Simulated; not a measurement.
AlMe2(OH) (C₂H₇AlO) was relaxed with PBE-D4 (def2-SVP) in these states: charge +1 doublet, neutral singlet. The geometries follow in no particular order.

A:

```xyz
11

Al    0.241   -0.239   -0.348
C    -1.709    0.279   -0.505
H    -1.995    0.957    0.318
H    -2.210   -0.711   -0.468
H    -1.730    0.749   -1.511
C     1.092    0.336    1.396
H     1.821    1.097    1.051
H     1.564   -0.611    1.731
H     0.326    0.730    2.087
O     1.061   -1.055   -1.531
H     1.538   -1.533   -2.220
```

B:

```xyz
11

Al   -0.335    0.070   -0.145
C     0.555   -1.606   -0.652
H     1.470   -1.808   -0.057
H     0.855   -1.581   -1.722
H    -0.125   -2.476   -0.539
C     0.429    1.398    1.083
H    -0.166    1.452    2.020
H     0.406    2.417    0.641
H     1.477    1.173    1.368
O    -1.854    0.389   -0.809
H    -2.713    0.571   -1.188
```

Task: Judge from the bond lengths which geometry belongs to which state (an estimate).

Result: A is the charge +1 doublet (Al1–C2 2.024 Å, Al1–C6 2.024 Å, Al1–O10 1.654 Å); B is the neutral singlet (Al1–C2 1.964 Å, Al1–C6 1.964 Å, Al1–O10 1.689 Å).

Timing: of two timed runs behind this (PBE-D4/def2-SVP relaxation; inputs of 11 atoms), the shorter needed 4.8 s of wall time and the longer 11 s, on 4 threads of Arm Neoverse V1. Launch command: `dft run in.yaml --threads 4 --pin off --events-out ev --progress --plain --max-ram 3916MiB`. The hosts were shared with other jobs. The program was a development build.
